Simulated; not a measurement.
Polarisability of the polonium ion Po4+, [Hg], at imaginary frequency. All-electron calculation, non-relativistic Kohn-Sham, exchange-only LDA, spin-polarised, spherical densities, point nucleus; relativity is left out, which matters for an element this heavy. Program: a radial shooting solver on a logarithmic mesh with Libxc functionals. Response by self-consistent Sternheimer equations with the Hartree and adiabatic exchange-only LDA kernel.

w (hartree),alpha1(iw) (bohr^3),alpha2(iw) (bohr^5)
0.00266,10.71,29.93
0.0143,10.70,29.93
0.0360,10.65,29.89
0.0697,10.50,29.76
0.118,10.13,29.44
0.186,9.402,28.74
0.280,8.227,27.36
0.413,6.693,24.90
0.605,5.095,21.02
0.892,3.716,15.90
1.35,2.621,10.51
2.12,1.714,6.048
3.59,0.9375,2.961
6.94,0.3744,1.082
17.5,0.09423,0.2123

Static values: alpha1 = 10.71 bohr^3 (1.587 angstrom^3; uncoupled 21.42), alpha2 = 29.93 bohr^5, alpha3 = 171.7 bohr^7. The dipole shielding factor is 0.952, as the force sum rule N/Z = 0.952 demands.

Timing: the run behind this took 3.1 s on one thread (processor not recorded).
